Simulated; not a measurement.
Basis sets compared for Si₃C₆F₆, a cluster. Charge 0, multiplicity 1. Geometry r2SCAN-D4/def2-SVP. The program on 4 threads of Arm Neoverse V1 on a shared host; times are rough, and most runs start from earlier orbitals.

Cartesian coordinates in Å:
```
F -2.628 -1.362 2.447
Si -1.975 -0.050 1.798
F -2.718 1.225 2.421
C -2.076 -0.072 -0.016
C -1.702 -0.072 -1.189
Si -0.569 -0.046 -2.610
F -0.725 -1.356 -3.520
F -0.815 1.230 -3.546
C 1.052 0.018 -1.791
C 1.880 0.057 -0.880
Si 2.543 0.097 0.811
F 3.486 -1.163 1.111
F 3.399 1.423 1.085
C 1.024 0.055 1.807
C -0.179 0.015 2.069
```

Binding counts from free atoms (F doublet, Si triplet, C triplet) in the same basis, without a counterpoise term.

| level | functions | energy (Eh) | HOMO (eV) | LUMO (eV) | binding per atom (eV) | wall time |
| --- | --- | --- | --- | --- | --- | --- |
| PBE-D4/def2-SVP | 222 | -1694.2402 | -8.08 | -3.23 | 5.66 | 4.2 s |
| PBE0-D4/def2-SVP | 222 | -1694.3178 | -9.39 | -2.49 | 5.45 | 6.5 s |

(1) Estimate the rows for PBE-D4/def2-TZVP (with forces), PBE0-D4/def2-TZVP.

Answers

(1) 
| level | functions | energy (Eh) | HOMO (eV) | LUMO (eV) | binding per atom (eV) | wall time |
| --- | --- | --- | --- | --- | --- | --- |
| PBE-D4/def2-TZVP (with forces) | 483 | -1695.5877 | -8.18 | -3.40 | 5.68 | 14 s |
| PBE0-D4/def2-TZVP | 483 | -1695.6614 | -9.39 | -2.57 | 5.49 | 29 s |
